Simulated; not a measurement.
Excited configurations of Pa I: one electron is placed in a higher orbital outside [Rn] 5f2 7s2. The ground configuration is [Rn] 5f2 6d1 7s2. Method: scalar-relativistic Kohn-Sham, r2SCAN, spin-polarised, spherical densities, finite nucleus; open shells are filled with parallel spins first (spin-orbit coupling, left out, can overturn this in heavy ions); meta-GGA in the generalised Kohn-Sham scheme; Fermi nuclear charge, rms radius 5.6995 fm; computed with a radial shooting solver on a logarithmic mesh with Libxc functionals. Excitation = E - E(ground); binding = E(ion) - E, where the ion is the core of charge +1; n* = 1/sqrt(2 binding) in atomic units, and the quantum defect is n - n*.

| outer orbital | excitation (eV) | binding (eV) | n* | quantum defect | eigenvalue (eV) | <r> (bohr) |
|---|---|---|---|---|---|---|
| 7p | 1.710 | 3.936 | 1.859 | 5.141 | -2.251 | 5.454 |
| 7d | 4.194 | 1.452 | 3.061 | 3.939 | -0.699 | 11.42 |
| 7f | 5.032 | 0.615 | 4.704 | 2.296 | -0.350 | 29.14 |

The Delta-SCF ionisation energy is 5.646 eV (NIST Atomic Spectra Database: 5.9 eV, semi-empirical). Self-interaction in the functional shifts the binding energies and quantum defects, so they are the method's values and not measured ones. Open shells are spherical and high-spin; term and fine-structure splittings are not resolved. Spin-orbit splitting is averaged out at the scalar-relativistic level.

Time and hardware: 5 timed runs behind this took 0.29 to 0.46 s of wall time each (median 0.31 s), on one thread (processor not recorded).
